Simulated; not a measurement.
Bk+, configuration [Xe] 4f14 5d10 5f10 6s1 6p6 7s1 (not the ground configuration).

Calculated with a radial shooting solver on a logarithmic mesh with Libxc functionals: Dirac Kohn-Sham, LDA (Slater exchange, Perdew-Wang correlation), spin-unpolarised, spherical densities, finite nucleus; open shells fill j = l - 1/2 first; Fermi nuclear charge, rms radius 5.82 fm (estimated from 0.836 A^(1/3) + 0.57 fm).

Energy parts (eV):
total: -875698.75
kinetic: 1103676.54
electron-nucleus: -2289312.44
Hartree: 323890.24
exchange-correlation: -13953.08

Orbitals (lengths in bohr, moments of r in powers of bohr):
\begin{tabular}{lrrrr}
orbital & occ. & eigenvalue (eV) & <r^2> & small-component weight \\ \hline
1s1/2 & 2 & -131610.6 & 0.0002252 & 1.44e-01 \\
2s1/2 & 2 & -25093.70 & 0.003285 & 3.43e-02 \\
2p1/2 & 2 & -24281.95 & 0.002231 & 3.46e-02 \\
2p3/2 & 4 & -19290.90 & 0.003389 & 2.86e-02 \\
3s1/2 & 2 & -6443.605 & 0.02130 & 1.19e-02 \\
3p1/2 & 2 & -6064.555 & 0.01899 & 1.19e-02 \\
3p3/2 & 4 & -4898.784 & 0.02504 & 1.01e-02 \\
3d3/2 & 4 & -4294.442 & 0.01865 & 9.99e-03 \\
3d5/2 & 6 & -4065.142 & 0.02025 & 9.56e-03 \\
4s1/2 & 2 & -1693.691 & 0.09767 & 4.40e-03 \\
4p1/2 & 2 & -1518.493 & 0.09659 & 4.31e-03 \\
4p3/2 & 4 & -1206.263 & 0.1230 & 3.62e-03 \\
4d3/2 & 4 & -926.7292 & 0.1206 & 3.41e-03 \\
4d5/2 & 6 & -870.3906 & 0.1287 & 3.25e-03 \\
4f5/2 & 6 & -501.7607 & 0.1186 & 2.91e-03 \\
4f7/2 & 8 & -486.4311 & 0.1225 & 2.84e-03 \\
5s1/2 & 2 & -388.3068 & 0.4053 & 1.50e-03 \\
5p1/2 & 2 & -317.1197 & 0.4344 & 1.40e-03 \\
5p3/2 & 4 & -238.1840 & 0.5548 & 1.14e-03 \\
5d3/2 & 4 & -133.5752 & 0.6834 & 9.31e-04 \\
5d5/2 & 6 & -121.8693 & 0.7345 & 8.75e-04 \\
5f5/2 & 6 & -10.7049 & 1.911 & 4.21e-04 \\
5f7/2 & 4 & -9.2777 & 2.100 & 3.96e-04 \\
6s1/2 & 1 & -60.8110 & 1.994 & 3.56e-04 \\
6p1/2 & 2 & -40.0122 & 2.511 & 2.83e-04 \\
6p3/2 & 4 & -27.8858 & 3.521 & 2.01e-04 \\
7s1/2 & 1 & -9.5974 & 14.36 & 4.66e-05 \\
\end{tabular}

The highest occupied level is 5f7/2 at -9.278 eV. The density falls to 0.001 e/bohr^3 at r = 4.47 bohr. Summed over all electrons, <r^2> = 70.60 bohr^2, which gives a Langevin (diamagnetic) susceptibility term of -55.9 x 10^-6 cm^3/mol.

Timing: the calculation behind this took 0.27 s of wall time on one thread (processor not recorded).
